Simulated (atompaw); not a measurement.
## Am (Z = 95): PAW (atompaw) pseudisation with PBEsol, scalar-relativistic reference atom.

Input for atompaw 4.2.0.5:

```
Am 95
GGA-PBESOL scalarrelativistic loggrid 2001 logderivrange -6 5 276
7 7 6 5 0 0
7 0 1.5
7 1 0
6 2 0
5 3 7
0 0 0
c
c
c
c
c
v
v
c
c
c
c
v
v
c
c
c
v
c
v
3
3.00 2.55 2.65 1.90
n
n
y
1.05
n
y
0.85
n
custom rrkj gramschmidtortho besselshape
bessel
2.05
2.10
2.95
2.55
3.00
3.00
1.70
1.70
PWSCFOUT
UPFDX 0.0125d0 UPFXMIN -7.d0 UPFZMESH 95.d0
END
```

Command:

```bash
atompaw < Am.input > Am.log
```

Output (summary file):

```
Completed calculations for Am (AE)

 Exchange-correlation type: GGA, Perdew-Burke-Ernzerhof modified (PBEsol)

 Radial integration grid is logarithmic
 r0 =   7.3182042E-05 h =   6.9522940E-03   n =      2001 rmax =   8.0000000E+01

 Scalar relativistic calculation

 AEatom converged in  36 iterations
   nz     =  95.00
   delta  =       6.331281019353E-15

 All Electron Orbital energies:
  n  l      occupancy      energy
  1  0      2.0000000E+00 -9.2332220E+03
  2  0      2.0000000E+00 -1.7479380E+03
  3  0      2.0000000E+00 -4.4595641E+02
  4  0      2.0000000E+00 -1.1583396E+02
  5  0      2.0000000E+00 -2.6177163E+01
  6  0      2.0000000E+00 -3.9638882E+00
  7  0      1.5000000E+00 -4.7042995E-01
  2  1      6.0000000E+00 -1.4338343E+03
  3  1      6.0000000E+00 -3.5951778E+02
  4  1      6.0000000E+00 -8.7659642E+01
  5  1      6.0000000E+00 -1.7321781E+01
  6  1      6.0000000E+00 -1.9065445E+00
  7  1      0.0000000E+00 -2.1144116E-01
  3  2      1.0000000E+01 -2.8859465E+02
  4  2      1.0000000E+01 -6.0714925E+01
  5  2      1.0000000E+01 -8.3871753E+00
  6  2      0.0000000E+00 -2.8324245E-01
  4  3      1.4000000E+01 -3.2612594E+01
  5  3      7.0000000E+00 -4.0897907E-01

 Total energy
   Total                    :   -60766.13774895571260

 ---
 Completed calculations for Am (SC)

 Exchange-correlation type: GGA, Perdew-Burke-Ernzerhof modified (PBEsol)

 Radial integration grid is logarithmic
 r0 =   7.3182042E-05 h =   6.9522940E-03   n =      2001 rmax =   8.0000000E+01

 Scalar relativistic calculation

 SCatom converged in   4 iterations
   nz     =  95.00
   delta  =       4.178639292459E-16

 Valence Electron Orbital energies:
  n  l      occupancy      energy
   6  0      2.0000000E+00 -3.9638882E+00
   7  0      1.5000000E+00 -4.7042995E-01
   6  1      6.0000000E+00 -1.9065445E+00
   7  1      0.0000000E+00 -2.1144116E-01
   6  2      0.0000000E+00 -2.8324244E-01
   5  3      7.0000000E+00 -4.0897907E-01

 Total energy
   Total                    :   -60766.13774890475179
   Valence                  :    -1124.53444742086231

 PAW parameters:
       lmax =            3
         rc =    3.0057298732637454
        irc =         1529
   rc_shape =    2.5615522964397850
    rc_vloc =    2.6521639367253766
    rc_core =    1.9128751106996951
   Vloc: truncated form - Vps(r)=A.sin(qr)/r for r<rc
   Projector type: RRKJ pseudization + Gram-Schmidt ortho.
   Bessel compensation charge shape zeroed at   2.5616E+00

 Number of basis functions     8
 No.   n  nodes  l      Energy         Cp coeff         Occ
  1    6    5    0   -0.3963888E+01  0.1000000E+01  0.2000000E+01
  2    7    6    0   -0.4704299E+00  0.4758994E+00  0.1500000E+01
  3    6    4    1   -0.1906545E+01  0.1000000E+01  0.6000000E+01
  4    7    5    1   -0.2114412E+00  0.6262098E+00  0.0000000E+00
  5    6    3    2   -0.2832424E+00  0.1000000E+01  0.0000000E+00
  6  999    4    2    0.1050000E+01  0.2717302E+00  0.0000000E+00
  7    5    1    3   -0.4089791E+00  0.1000000E+01  0.7000000E+01
  8  999    2    3    0.8500000E+00  0.1278711E+00  0.0000000E+00

 Eigenvalues of overlap operator (in the basis of projectors):
    1        1.00305865E-01
    2        1.39342637E-01
    3        1.53205678E-01
    4        2.05307306E+00
    5        2.83836708E+00
    6        6.53930531E+00
    7        1.12408446E+01
    8        1.14601082E+01

 Orbital leakage outside PAW augmentation regions
   orb  is_core?  %out_of_sphere
   1 0    T           0.00
   2 0    T           0.00
   3 0    T           0.00
   4 0    T           0.00
   5 0    T           0.00
   6 0    F           0.31
   7 0    F          73.74
   2 1    T           0.00
   3 1    T           0.00
   4 1    T          -0.00
   5 1    T           0.00
   6 1    F           3.47
   7 1    F          94.02
   3 2    T           0.00
   4 2    T           0.00
   5 2    T           0.00
   6 2    F          49.89
   4 3    T           0.00
   5 3    F           3.26

 Summary of PAW energies
   Total valence energy     :  -1124.53444787125750
   Smooth energy            :     83.56888328738299
   One center               :  -1208.10333115864046
   Smooth kinetic           :     54.24212840319794
   Vloc energy              :     34.32776078952926
   Smooth exch-corr         :    -16.59209911632876
   One-center xc            :   -969.85261687715467
```

The run took about 13 s on one core of a shared server CPU.
